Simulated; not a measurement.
The cluster W2C2⁺. The state is a doublet with charge 1. Geometry PBE0-D4/def2-TZVP, that of the neutral singlet; atoms count from 1.

Cartesian coordinates in Å:
```
W -0.713 0.424 -0.988
W 0.691 -0.233 1.064
C 1.109 0.283 -0.669
C -1.087 -0.474 0.592
```

In the def2 sets W takes a core potential; there is no spin–orbit coupling. The charge 1 doublet is spin-contaminated (final ⟨S²⟩ up to 1.67, 0.75 for a pure state). The structure comes from a short search, and lower isomers may exist.

(1) Estimate the Mulliken populations from the PBE0/def2-TZVP orbitals of the program.

(2) Where does the spin sit?

(3) And the Mayer bond orders between heavy atoms (over 0.3)?

Answers

(1) 
| atom | charge (e) | spin (α − β) | d electrons |
| --- | --- | --- | --- |
| W1 | 0.88 | 1.83 | 4.29 |
| W2 | 0.87 | -0.47 | 4.31 |
| C3 | -0.38 | -0.18 | – |
| C4 | -0.38 | -0.18 | – |
Mulliken values depend strongly on the basis.

(2) Summed by element: W 1.36, C -0.36, of 1 unpaired in all. Largest on single atoms: W1 1.83, W2 -0.47, C3 -0.18.

(3) W1–W2 1.21 (2.57 Å); W1–C3 1.65 (1.86 Å); W1–C4 1.65 (1.86 Å); W2–C3 1.74 (1.86 Å); W2–C4 1.74 (1.86 Å).
